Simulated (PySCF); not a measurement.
**Radial density of Rn (radon, neutral)**

UHF, [Xe] 4f14 5d10 6s2 6p5 7s1, 7s spin antiparallel (an excited configuration). All numbers are calculated (PySCF 2.14, a scalar-relativistic core potential, in aug-cc-pVTZ-PP with ECP60MDF). This is the valence pseudo-density: the core potential removes the inner electrons and smooths the orbitals near the nucleus.

```json
{"r (bohr)": "0.00274", "4πr²ρ (e/bohr)": "1.461e-05", "4πr²(ρα − ρβ)": "0.0000"}
{"r (bohr)": "0.00461", "4πr²ρ (e/bohr)": "3.997e-05", "4πr²(ρα − ρβ)": "0.0000"}
{"r (bohr)": "0.00776", "4πr²ρ (e/bohr)": "0.0001032", "4πr²(ρα − ρβ)": "0.0000"}
{"r (bohr)": "0.0131", "4πr²ρ (e/bohr)": "0.0002324", "4πr²(ρα − ρβ)": "0.0000"}
{"r (bohr)": "0.0220", "4πr²ρ (e/bohr)": "0.0004140", "4πr²(ρα − ρβ)": "0.0000"}
{"r (bohr)": "0.0369", "4πr²ρ (e/bohr)": "0.0006035", "4πr²(ρα − ρβ)": "0.0000"}
{"r (bohr)": "0.0621", "4πr²ρ (e/bohr)": "0.0007198", "4πr²(ρα − ρβ)": "0.0000"}
{"r (bohr)": "0.104", "4πr²ρ (e/bohr)": "0.001966", "4πr²(ρα − ρβ)": "0.0000"}
{"r (bohr)": "0.176", "4πr²ρ (e/bohr)": "0.01743", "4πr²(ρα − ρβ)": "0.0002"}
{"r (bohr)": "0.296", "4πr²ρ (e/bohr)": "0.3280", "4πr²(ρα − ρβ)": "0.0021"}
{"r (bohr)": "0.497", "4πr²ρ (e/bohr)": "7.481", "4πr²(ρα − ρβ)": "0.0497"}
{"r (bohr)": "0.836", "4πr²ρ (e/bohr)": "25.34", "4πr²(ρα − ρβ)": "0.0507"}
{"r (bohr)": "1.41", "4πr²ρ (e/bohr)": "9.483", "4πr²(ρα − ρβ)": "0.2201"}
{"r (bohr)": "2.37", "4πr²ρ (e/bohr)": "3.508", "4πr²(ρα − ρβ)": "0.5464"}
{"r (bohr)": "3.98", "4πr²ρ (e/bohr)": "0.6013", "4πr²(ρα − ρβ)": "-0.1535"}
{"r (bohr)": "6.69", "4πr²ρ (e/bohr)": "0.1598", "4πr²(ρα − ρβ)": "-0.1563"}
{"r (bohr)": "11.3", "4πr²ρ (e/bohr)": "0.0004701", "4πr²(ρα − ρβ)": "-0.0005"}
```

Energies and moments cover only the electrons outside the core potential. Spin-orbit coupling, absent here, splits the open shell strongly. The outer electron is Rydberg-like, and this basis confines it to a smaller radius and binds it less than a complete one would. With the s spin flipped the determinant is a mixture of two multiplicities, not a spectroscopic state.
